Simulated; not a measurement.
Reactions of GeH$_{6}$O$_{2}$Si (`[OH][GeH]([OH])[SiH3]`).

Computed with an electronic-structure code on PBE0-D4/def2-TZVP structures; ΔE is electronic, products minus reactants. CCSD(T)/CBS is the MP2 limit (def2-TZVPP, def2-QZVPP) plus CCSD(T) − MP2 in def2-TZVPP, frozen cores. This one scheme is used for every species. DFT in def2-TZVPP. For Br, Ge, Mg outer-core shells are correlated without core-valence functions, which leaves a few kJ/mol of doubt a bond. Scalar relativity is left out up to krypton. Each species was taken in one conformer, which may not be the lowest.

```json
{"reaction": "`[OH][GeH]([OH])[SiH3]` + CH₃OH → `C[O][GeH]([OH])[OH]` + SiH₄", "CCSD(T)/CBS(def2) (kJ/mol)": "-46"}
{"reaction": "`[OH][GeH]([OH])[SiH3]` + `FB(S)O[SiH3]` → `[OH][GeH]([SiH3])[SH]` + `OB(F)O[SiH3]`", "CCSD(T)/CBS(def2) (kJ/mol)": "-93"}
{"reaction": "`[OH][GeH]([OH])[SiH3]` + `C[O][Mg][OH]` → `C[O][Mg][O][SiH3]` + `[OH][GeH2][OH]`", "CCSD(T)/CBS(def2) (kJ/mol)": "-114"}
{"reaction": "`[OH][GeH]([OH])[SiH3]` + `O[CH2][AlH][Cl]` → `[SiH3]O[CH2][AlH][Cl]` + `[OH][GeH2][OH]`", "CCSD(T)/CBS(def2) (kJ/mol)": "?"}
{"reaction": "`[OH][GeH]([OH])[SiH3]` + `FCO[SiH2]Br` → `[OH][GeH]([OH])[CH2]F` + `[SiH3]O[SiH2]Br`", "CCSD(T)/CBS(def2) (kJ/mol)": "-124"}
{"reaction": "`[OH][GeH]([OH])[SiH3]` → `[OH][Ge][OH]` + SiH₄", "CCSD(T)/CBS(def2) (kJ/mol)": "42"}
{"reaction": "`[OH][GeH]([OH])[SiH3]` → `O[SiH2][O][GeH3]`", "CCSD(T)/CBS(def2) (kJ/mol)": "-164"}
{"reaction": "`[OH][GeH]([OH])[SiH3]` + H–F → `[OH][GeH]([F])[SiH3]` + H₂O", "CCSD(T)/CBS(def2) (kJ/mol)": "?"}
{"reaction": "`[OH][GeH]([OH])[SiH3]` → `[OH][GeH2][O][SiH3]`", "CCSD(T)/CBS(def2) (kJ/mol)": "?"}
{"reaction": "`[OH][GeH]([OH])[SiH3]` + `[NH2][Al]([NH2])[OH]` → `[NH2][Al]([NH2])[O][SiH3]` + `[OH][GeH2][OH]`", "CCSD(T)/CBS(def2) (kJ/mol)": "-102"}
```

(1) Fill in the missing values. (An estimate is asked.)

Largest T1 diagnostic: 0.015, for `[OH][Ge][OH]`.

Answers

(1) Computed: `[OH][GeH]([OH])[SiH3]` + `O[CH2][AlH][Cl]` → `[SiH3]O[CH2][AlH][Cl]` + `[OH][GeH2][OH]`: -85.9 kJ/mol; `[OH][GeH]([OH])[SiH3]` + H–F → `[OH][GeH]([F])[SiH3]` + H₂O: -37.5 kJ/mol; `[OH][GeH]([OH])[SiH3]` → `[OH][GeH2][O][SiH3]`: -93.7 kJ/mol.

Wall-clock times of runs on species here (2 to 12 atoms): PBE0-D4/def2-TZVPP single point (23 runs), 0.15 to 6 s each on 2 to 4 threads; MP2/def2-QZVPP single point (17 runs), 2.6 to 42 s each on 2 to 4 threads, plus one NVIDIA H100 GPU for one of the runs; PBE0-D4/def2-TZVP relaxation (23 runs), 0.76 s to 2.2 min each on 2 to 4 threads, plus one NVIDIA H100 GPU for one of the runs; PBE0-D4/def2-TZVP vibrational analysis (18 runs), 0.8 s to 4.2 min each on 2 to 4 threads, plus one NVIDIA H100 GPU for one of the runs. They ran on various AMD EPYC, Arm Neoverse and Intel Xeon processors (where recorded). Some hosts and some GPUs were shared, so the times are rough. The program was a development build.
